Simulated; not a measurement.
Input (PBE0/def2-TZVP):

Input:
```yaml
crystal:
  periodic: [false, false, false]
  atoms:
    - {symbol: C, position_ang: [-0.98503697, -1.11307039, -0.39451663]}
    - {symbol: C, position_ang: [0.21012294, -0.30689869, -0.04069099]}
    - {symbol: C, position_ang: [1.54513429, -0.95689555, -0.00108291]}
    - {symbol: C, position_ang: [0.07677189, 1.08365598, 0.25939625]}
    - {symbol: O, position_ang: [-0.99025190, 1.69933879, 0.24979525]}
    - {symbol: H, position_ang: [-1.10826021, -1.94818311, 0.30391195]}
    - {symbol: H, position_ang: [-1.88390697, -0.50064779, -0.38109857]}
    - {symbol: H, position_ang: [-0.86911854, -1.56011752, -1.38805148]}
    - {symbol: H, position_ang: [1.79495792, -1.39671323, -0.97327723]}
    - {symbol: H, position_ang: [2.33358310, -0.25461153, 0.27143080]}
    - {symbol: H, position_ang: [1.55601556, -1.78445539, 0.71727601]}
    - {symbol: H, position_ang: [1.01679149, 1.60927009, 0.51281225]}
basis:
  gaussian:
    orbitals: def2-TZVP
hamiltonian:
  xc: {name: PBE0}
magnetization: {spin_polarized: true, initial_magnetization: 1}
```

End of the output:

```
WARN dft: RAYON_NUM_THREADS=4 ignored (pool sized by the plan → 4); use --threads N
Functional definition: PBE0
integrals: 0.10 GiB planned
1179 factors; their error is unknown
mean field: 1.25 GiB planned
mean field evaluation 1: about -6294.4141 eV, gradient 4.5e1 eV
mean field evaluation 2: about -6291.1039 eV, gradient 5.3e1 eV
mean field evaluation 4: about -6303.0135 eV, gradient 3.2e0 eV
mean field evaluation 8: about -6303.0624 eV, gradient 1.7e-1 eV
mean field evaluation 16: about -6303.0577 eV, gradient 7.7e-4 eV
mean field -6303.05767629 eV, -231.6330972376 hartree, gradient 2.9e-5 eV, S^2 0.766944; 0 other end points of the search recorded, 0 dependent functions left out
reference -6303.05770703 eV, -231.6330983674 hartree; 20, 19 occupied and 177, 178 virtual orbitals, 1179 factors
Total energy: -6303.05770703 eV, -231.6330983674 hartree
```
